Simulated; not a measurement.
Consider the atomization: `C[CH](C)[AlH][NH2]` → Al• + 3 C• + 10 H• + N•.

Computed with an electronic-structure code on PBE0-D4/def2-TZVP structures; ΔE is electronic, products minus reactants. CCSD(T)/CBS adds triple-zeta CCSD(T) − MP2 to the extrapolated MP2 energy (def2 sets, frozen cores). This one scheme is used for every species, atoms too. DFT in def2-TZVPP. No spin–orbit coupling; open shells (•) take unrestricted orbitals. Spin–orbit coupling would lower the free atoms: a little for Al, C. One conformer a species, not always the lowest.

```tsv
species	PBE0-D4 energy (Eh)
`C[CH](C)[AlH][NH2]`	-417.30757
Al•	-242.24899
C•	-37.80537
H•	-0.50104
N•	-54.54382
```

Q: Work out ΔE.

A: ΔE = 10 × (-0.50104) + 3 × (-37.80537) + (-242.24899) + (-54.54382) − (-417.30757) = 2.08825 Eh = +5482.7 kJ/mol. CCSD(T)/CBS gives +5481.8 kJ/mol.

Q: What do rigid-rotor, harmonic-oscillator terms from PBE0-D4/def2-TZVP frequencies (298.15 K, 1 bar) make of the CCSD(T)/CBS value? (Best estimate.)

A: The calculation gave: ΔZPE = -329.0 kJ/mol, ΔH = +5221.1 kJ/mol, ΔS = 1572 J/(mol·K), ΔG = +4752.6 kJ/mol. Open shells count their whole term as degenerate. Modes under 50 cm⁻¹ make the entropy rough.

Largest T1 diagnostic among the species: 0.018.

From r2SCAN to r2SCAN0 (25 % exact exchange), in def2-TZVPP and without D4, ΔE moves by −54.2 kJ/mol: exact exchange takes away binding that semilocal exchange gives to molecules. In def2-TZVPP, CCSD(T) changes the Hartree–Fock value by +1282.5 kJ/mol (the triples alone add +63.4 kJ/mol) and MP2 changes it by +1321.5 kJ/mol; breaking electron pairs costs correlation energy, which Hartree–Fock lacks. Leaving LDA and LC-ωPBE aside and taking each functional with its dispersion term where it has one, the values, not all of them listed here, spread over 178.5 kJ/mol, from BHLYP-D4 to PBE-D4. LDA lies +650.9 kJ/mol from PBE without D4, its usual overbinding.

For atomizations the MP2-based limit and the directly extrapolated one differ by several kJ/mol either way, and by 10 to 25 for some Ge, Se and Sn compounds, so smaller differences from it don't rank the levels.

Wall times of runs on species here (15 atoms): PBE-D4/def2-TZVPP single point, 7 s; PBE0-D4/def2-TZVPP single point, 7 s; BHLYP-D4/def2-TZVPP single point, 8.1 s; CCSD(T)/def2-TZVPP single point, 15 s; PBE0-D4/def2-TZVP relaxation, 37 s; PBE0-D4/def2-TZVP vibrational analysis, 3.3 min. They ran on one NVIDIA H100 GPU, with 2 threads of AMD EPYC 7R13. The hosts and some GPUs were shared with other jobs. The program was a development build.
